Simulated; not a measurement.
SiH2 (SMILES [SiH2]): geometry of the low-spin state from B3LYP-D3(BJ)/def2-TZVP.
(charge 0, multiplicity 1):
```json
[
 {"atom": "Si", "x (Å)": "-0.0004", "y (Å)": "0.1329", "z (Å)": "0.0000"},
 {"atom": "H", "x (Å)": "-1.0880", "y (Å)": "-0.9336", "z (Å)": "0.0000"},
 {"atom": "H", "x (Å)": "1.0942", "y (Å)": "-0.9264", "z (Å)": "0.0000"}
]
```
The high-spin state stands at its own minimum; R- takes a restricted low-spin state.

Run with an electronic-structure code (Gaussian orbitals).

The gap E(multiplicity 1) − E(multiplicity 3) (kcal/mol) and the share of exact exchange:

```json
[
 {"functional": "R-PBE/def2-TZVPP", "exact exchange (%)": "0", "value": "-16.15"},
 {"functional": "R-PBE0/def2-TZVPP", "exact exchange (%)": "25", "value": "-14.94"},
 {"functional": "R-B3LYP/def2-TZVPP", "exact exchange (%)": "20", "value": "-20.49"},
 {"functional": "R-BHLYP/def2-TZVPP", "exact exchange (%)": "50", "value": "-19.34"},
 {"functional": "R-r2SCAN/def2-TZVPP", "exact exchange (%)": "0", "value": "-10.77"}
]
```

### Question
Take the value as linear in the share of exact exchange along PBE and PBE0. Give the slope, say whether the sign turns, and set the other functionals against that line.

### Answer

Slope: (-14.94 − (-16.15))/2.5 = 0.48 kcal/mol for each 10 %. The line keeps its sign from 0 to 100 %. At 50 % it gives -13.7 kcal/mol. From B3LYP to BHLYP the slope is (-19.34 − (-20.49))/3 = 0.38 for each 10 %. BHLYP, at 50 %, lies -5.6 from the PBE line. B3LYP, at 20 %, lies -5.3 from the PBE line. r2SCAN, with none, stands 5.4 from PBE.

The program is a first-principles code.
